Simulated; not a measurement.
The numbers below are computed, except where a source is named.
All-electron atom: Rf38+ in [Kr] 4d10 4f(5/2: 6, 7/2: 7) 5s2 5p(1/2: 2, 3/2: 3) (not the ground configuration).

Code: a radial shooting solver on a logarithmic mesh with Libxc functionals. Model: Dirac Kohn-Sham, PBE, spin-unpolarised, spherical densities, finite nucleus; Fermi nuclear charge, rms radius 5.95 fm (estimated from 0.836 A^(1/3) + 0.57 fm).

Energy parts (eV):
| part | energy |
|---|---|
| total | -1033733.82 |
| kinetic | 1377814.59 |
| electron-nucleus | -2681489.95 |
| Hartree | 284907.51 |
| exchange-correlation | -14965.97 |

Orbitals (lengths in bohr, moments of r in powers of bohr):
| orbital | occ. | eigenvalue (eV) | <r^2> | small-component weight |
|---|---|---|---|---|
| 1s1/2 | 2 | -158450.5 | 0.0001814 | 1.71e-01 |
| 2s1/2 | 2 | -32153.81 | 0.002612 | 4.13e-02 |
| 2p1/2 | 2 | -31245.57 | 0.001735 | 4.17e-02 |
| 2p3/2 | 4 | -24052.57 | 0.002886 | 3.32e-02 |
| 3s1/2 | 2 | -9382.126 | 0.01700 | 1.45e-02 |
| 3p1/2 | 2 | -8953.100 | 0.01501 | 1.45e-02 |
| 3p3/2 | 4 | -7236.962 | 0.02094 | 1.20e-02 |
| 3d3/2 | 4 | -6566.930 | 0.01545 | 1.19e-02 |
| 3d5/2 | 6 | -6247.492 | 0.01698 | 1.13e-02 |
| 4s1/2 | 2 | -3453.614 | 0.07562 | 5.63e-03 |
| 4p1/2 | 2 | -3250.258 | 0.07388 | 5.54e-03 |
| 4p3/2 | 4 | -2762.219 | 0.09721 | 4.59e-03 |
| 4d3/2 | 4 | -2443.956 | 0.09262 | 4.38e-03 |
| 4d5/2 | 6 | -2357.819 | 0.09927 | 4.18e-03 |
| 4f5/2 | 6 | -1943.307 | 0.08504 | 3.85e-03 |
| 4f7/2 | 7 | -1918.014 | 0.08786 | 3.76e-03 |
| 5s1/2 | 2 | -1661.691 | 0.2671 | 2.36e-03 |
| 5p1/2 | 2 | -1569.699 | 0.2742 | 2.29e-03 |
| 5p3/2 | 3 | -1406.011 | 0.3394 | 1.99e-03 |

The highest occupied level is 5p3/2 at -1406.0 eV. Summed over all electrons, <r^2> = 5.212 bohr^2, which gives a Langevin (diamagnetic) susceptibility term of -4.13 x 10^-6 cm^3/mol. The electron density at the nucleus is 1.72e+07 e/bohr^3.

Run time: the calculation behind this took 0.18 s of wall time on one thread (processor not recorded).
